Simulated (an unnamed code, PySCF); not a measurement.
Gas-phase reaction R1 → P1, each structure at its B3LYP-D3(BJ)/def2-TZVP stationary point, reached from a drawn start; harmonic modes at that level show minima.
R1, BClGeH6O (SMILES B[O][GeH3].Cl) (charge 0, multiplicity 1, Z-matrix in Å and degrees):
```
O
B 1 1.3492
H 2 1.1941 1 117.61
H 2 1.1988 3 122.06 1 -180.00
Ge 1 1.8262 2 127.50 3 180.00
H 5 1.5304 1 105.08 2 -120.50
H 5 1.5304 6 112.67 1 113.87
H 5 1.5334 6 113.20 7 130.04
H 1 1.8301 2 120.47 3 -0.05
Cl 9 1.3038 1 169.79 2 -179.89
```
P1, BClGeH6O (SMILES BO.[Cl][GeH3]) (charge 0, multiplicity 1):
```xyz
10

Ge    -1.12806    -1.54962     1.15121
H     -1.57519    -2.74627     1.99811
H     -1.63897    -1.62924    -0.28753
H     -1.43222    -0.21140     1.82503
Cl     1.06042    -1.70607     1.04202
B      0.96735     1.92033    -1.38443
H      0.26285     2.75022    -1.87271
H      2.15783     1.93530    -1.51096
O      0.36353     0.94715    -0.67181
H      0.96245     0.28972    -0.28892
```

P less R. No zero-point or thermal terms; no spin–orbit coupling. One arrangement of each flexible species, with no search for the lowest. No counterpoise correction.

Correlated levels freeze the cores. In cc and def2 sets filled d and f shells under p-block atoms count as core.

Programs: the unnamed code with Gaussian orbitals; PySCF for the D3/D4 terms. Each number belongs to the level named beside it.

What reaction energy does CAM-B3LYP/def2-TZVPPD give?

-0.41 eV

What reaction energy does CCSD(T)/def2-TZVPPD give?

-0.38 eV

Predict the reaction energy from r2SCAN-D3(BJ)/def2-TZVPPD.

-0.44 eV
